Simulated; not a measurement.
Results of a calculation; reference values are marked as such.
Nb+, configuration [Kr] 4d4. Code: a radial shooting solver on a logarithmic mesh with Libxc functionals. Model: scalar-relativistic Kohn-Sham, r2SCAN, spin-unpolarised, spherical densities, finite nucleus; meta-GGA in the generalised Kohn-Sham scheme; Fermi nuclear charge, rms radius 4.324 fm.

Unscreened Slater integrals over Kohn-Sham orbitals (hartree). Empty in this configuration: 5s.

| integral | value |
|---|---|
| F0(4d,4d) | 0.44648 |
| F2(4d,4d) | 0.21620 |
| F4(4d,4d) | 0.13852 |
| F0(4d,4p) | 0.53323 |
| F2(4d,4p) | 0.24545 |
| G1(4d,4p) | 0.29705 |
| G3(4d,4p) | 0.17904 |
| F0(4d,4s) | 0.55041 |
| G2(4d,4s) | 0.20455 |
| F0(4d,3d) | 0.62136 |
| F2(4d,3d) | 0.095187 |
| F4(4d,3d) | 0.039101 |
| G0(4d,3d) | 0.029715 |
| G2(4d,3d) | 0.032812 |
| G4(4d,3d) | 0.024528 |
| F0(4d,5s) | 0.30998 |
| G2(4d,5s) | 0.077266 |
| F0(4p,4p) | 0.68962 |
| F2(4p,4p) | 0.36216 |
| F0(4p,4s) | 0.72718 |
| G1(4p,4s) | 0.49176 |
| F0(4p,3d) | 0.89607 |
| F2(4p,3d) | 0.20068 |
| G1(4p,3d) | 0.063810 |
| G3(4p,3d) | 0.061266 |
| F0(4p,5s) | 0.33138 |
| G1(4p,5s) | 0.022170 |
| F0(4s,4s) | 0.77235 |
| F0(4s,3d) | 0.98526 |
| G2(4s,3d) | 0.079365 |
| F0(4s,5s) | 0.33495 |
| G0(4s,5s) | 0.013883 |
| F0(3d,3d) | 2.1051 |
| F2(3d,3d) | 1.0344 |
| F4(3d,3d) | 0.65664 |
| F0(3d,5s) | 0.35404 |
| G2(3d,5s) | 0.0071381 |
| F0(5s,5s) | 0.26274 |

Derived for the open shells (J is the average intra-shell exchange parameter used in DFT+U). 4d: Racah B = F2/49 - 5 F4/441 = 0.002842 hartree, C = 35 F4/441 = 0.01099 hartree, C/B = 3.87, F4/F2 = 0.641, J = (F2 + F4)/14 = 0.02534 hartree.

Cost: the run behind this needed 0.17 s (wall time) on one thread of Intel Xeon Platinum 8259CL. The host was shared with other jobs.
